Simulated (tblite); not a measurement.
Species: C₇H₇F₃.
Numbering: `[CH2:1]=[CH:2]/[CH:3]=[CH:4]\[C:5](=[CH2:6])[C:7]([F:8])([F:9])[F:10]` (hydrogens: H11, H12 on C1; H13 on C2; H14 on C3; H15 on C4; H16, H17 on C6)

Geometry (GFN2-xTB, Å), atoms numbered from 1 in this order:
```xyz
17
C7H7F3 angstrom
C      2.527   -1.656    0.944
C      1.405   -0.987    0.682
C      1.227   -0.289   -0.564
C      0.202    0.434   -1.054
C     -1.106    0.790   -0.539
C     -1.936    1.554   -1.258
C     -1.581    0.316    0.811
F     -1.619   -1.025    0.913
F     -0.814    0.763    1.823
F     -2.826    0.731    1.099
H      2.671   -2.181    1.872
H      3.339   -1.702    0.236
H      0.626   -0.975    1.423
H      2.087   -0.369   -1.220
H      0.350    0.855   -2.041
H     -1.645    1.917   -2.228
H     -2.913    1.836   -0.908
```

Level: GFN2-xTB in tblite, geometry and Hessian alike; calculated harmonic values, unscaled, isolated species. Against measured fundamentals such values can be off by several per cent, at times by over 20. One conformer, not necessarily the lowest. The optimisation stopped once no atom felt more than 0.01 eV/Å.

Lowest wavenumbers of the output (negative numbers stand for imaginary wavenumbers):
```
mode    cm-1
  1     -37.9
  2      56.4
  3     134.1
  4     141.1
  5     202.5
  6     204.4
  7     316.3
  8     319.4
  9     356.4
 10     415.0
```

Problem. Is this structure a minimum?

Solution. Not by this Hessian. 1 mode is imaginary beyond 20i (38i cm⁻¹), so at this level the point lies at or near a first-order saddle. The curvature is small, so loose convergence or finite differences may be the whole cause.

Problem. Which atoms move in the imaginary mode?

Solution. 38i: C6 (terminal =CH2 carbon) 19 %, F10 (fluorine of a CF3 group) 12 %. These are shares of the mass-weighted motion.

Problem. What is the remedy?

Solution. Step along that mode in both directions, optimise again with tighter thresholds and repeat the frequencies. The zero-point energy of this point (75.2 kcal/mol) counts the 44 real modes alone, and thermal corrections from it aren't those of a minimum.

Time and hardware: the GFN2-xTB harmonic vibrations run behind this (17 atoms in its input) needed 0.96 s of wall time on one thread of Arm Neoverse N1, with a peak memory of 0.18 GiB. The host was shared with other jobs, which can slow a run.
